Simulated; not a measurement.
Reactions of C₄H₈BN, SMILES `C=C=NB(C)C`.

Program: an electronic-structure code. Geometries: PBE0-D4/def2-TZVP. ΔE: electronic, gas phase. CCSD(T)/CBS adds triple-zeta CCSD(T) − MP2 to the extrapolated MP2 energy (def2 sets, frozen cores). This one scheme is used for every species, atoms too. DFT in def2-TZVPP. B3LYP here is the variant with VWN-RPA as its local correlation; programs differ in this. Open shells (•) are unrestricted, without spin–orbit coupling. Spin–orbit coupling would lower the free atoms: a little for B, C. One conformer a species, not always the lowest. Close contacts that the SMILES don't draw, and that count in the energies: S···B 2.35 Å in `CB(C)CS`.

```json
{"reaction": "`C=C=NB(C)C` + `BCCl` → `CB(C)CCl` + `BN=C=C`", "CCSD(T)/CBS(def2) (kJ/mol)": "-14"}
{"reaction": "`C=C=NB(C)C` → `BCC=C=NC`", "CCSD(T)/CBS(def2) (kJ/mol)": "239"}
{"reaction": "`C=C=NB(C)C` + `C#COC=O` → `CB(C)OC=O` + `C#CN=C=C`", "CCSD(T)/CBS(def2) (kJ/mol)": "-52"}
{"reaction": "`C=C=NB(C)C` + HCl → `CB(C)Cl` + `C=C=N`", "CCSD(T)/CBS(def2) (kJ/mol)": "?"}
{"reaction": "`C=C=NB(C)C` → B• + 4 C• + 8 H• + N•", "CCSD(T)/CBS(def2) (kJ/mol)": "5833"}
{"reaction": "`C=C=NB(C)C` + `FCS` → `CB(C)F` + `C=C=NCS`", "CCSD(T)/CBS(def2) (kJ/mol)": "?"}
{"reaction": "`C=C=NB(C)C` + `O=CO` → `CB(C)OC=O` + `C=C=N`", "CCSD(T)/CBS(def2) (kJ/mol)": "6"}
{"reaction": "`C=C=NB(C)C` → `B/C(=C\\C)N=C`", "CCSD(T)/CBS(def2) (kJ/mol)": "?"}
{"reaction": "`C=C=NB(C)C` + `C#CSC` → `CSB(C)C` + `C#CN=C=C`", "CCSD(T)/CBS(def2) (kJ/mol)": "58"}
{"reaction": "`C=C=NB(C)C` + `SCCS` → `CB(C)CS` + `C=C=NCS`", "CCSD(T)/CBS(def2) (kJ/mol)": "130"}
```

Question: Fill in the missing values. (Estimate.)

Answer: Computed: `C=C=NB(C)C` + HCl → `CB(C)Cl` + `C=C=N`: +12.6 kJ/mol; `C=C=NB(C)C` + `FCS` → `CB(C)F` + `C=C=NCS`: -61.4 kJ/mol; `C=C=NB(C)C` → `B/C(=C\C)N=C`: +191.6 kJ/mol.

Largest T1 diagnostic: 0.017, for `BN=C=C`.

Wall times of runs on species here (2 to 14 atoms): PBE0-D4/def2-TZVPP single point (20 runs), 0.2 to 4.6 s each; PBE0-D4/def2-TZVP vibrational analysis (13 runs), 1.5 s to 5.2 min each. They ran on 2 to 4 threads of various AMD EPYC, Arm Neoverse and Intel Xeon processors (where recorded). Some hosts were shared, and the program was a development build.
